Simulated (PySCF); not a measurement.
C5H12GeSi.
Geometry (PBE0-D3(BJ)/def2-SVP, Å), atoms numbered from 1 in this order:
```xyz
19
C5H12GeSi angstrom
C     -1.4443   -2.1634   -0.0894
C     -1.7624   -0.7733   -0.6313
Si    -1.0218    0.6391    0.3710
C     -1.4145    2.3123   -0.3805
C      0.8099    0.4117    0.4267
C      2.0217    0.2342    0.4396
Ge     3.9018   -0.0364    0.4707
H     -1.8823   -2.9563   -0.7160
H     -0.3572   -2.3359   -0.0474
H     -1.8349   -2.2980    0.9318
H     -1.3961   -0.6671   -1.6677
H     -2.8541   -0.6103   -0.6776
H     -1.5201    0.5749    1.7813
H     -2.5000    2.4975   -0.3785
H     -0.9266    3.1196    0.1864
H     -1.0569    2.3602   -1.4208
H      4.5365    0.7230   -0.7044
H      4.4605    0.4919    1.8006
H      4.1909   -1.5395    0.3395
```

Computed with PySCF at PBE0/pcSseg-1, non-relativistic, on one gas-phase PBE0-D3(BJ)/def2-SVP geometry that isn't relaxed in the solvent. The solvent is an IEF-PCM continuum (Bondi radii, 1.10 Å for H, scaled by 1.2). Only the electrostatic response of the medium enters. Spin–orbit coupling is left out although an atom past zinc is present.

```json
{"run": "gas", "E − E(gas) (kcal/mol)": "0.00", "HOMO (eV)": "-7.74", "HOMO–LUMO gap (eV)": "7.51", "dipole (D)": "0.72"}
{"run": "P", "E − E(gas) (kcal/mol)": "-1.68", "HOMO (eV)": "-7.79", "HOMO–LUMO gap (eV)": "7.52", "dipole (D)": "0.88"}
{"run": "Q", "E − E(gas) (kcal/mol)": "-1.04", "HOMO (eV)": "-7.76", "HOMO–LUMO gap (eV)": "7.52", "dipole (D)": "0.82"}
```

Question: The runs were made in benzene and chloroform. Which run belongs to which solvent?

Answer: P = chloroform, Q = benzene. The dielectric constants are 2.271 (benzene), 4.711 (chloroform), and the energy falls further as ε rises. In this model the ground state sees the solvent through ε alone.

Question: How constant is the ratio of the lowering to (ε − 1)/(2ε + 1)?

Answer: 
| solvent | (ε − 1)/(2ε + 1) | E − E(gas) (kcal/mol) | ratio (kcal/mol) | polarisation term (kcal/mol) |
| --- | --- | --- | --- | --- |
| benzene | 0.229 | -1.04 | -4.5 | -1.10 |
| chloroform | 0.356 | -1.68 | -4.7 | -1.84 |

The ratio changes by +4.2 % in size from benzene to chloroform. The polarisation term is half the interaction of the solute with the induced surface charges.

The run took 68 s of wall time on one thread of an Arm Neoverse N1, shared host, and the process peaked at 1.2 GiB of memory. This is the whole shielding run at PBE0/pcSseg-1 in chloroform, SCF included.
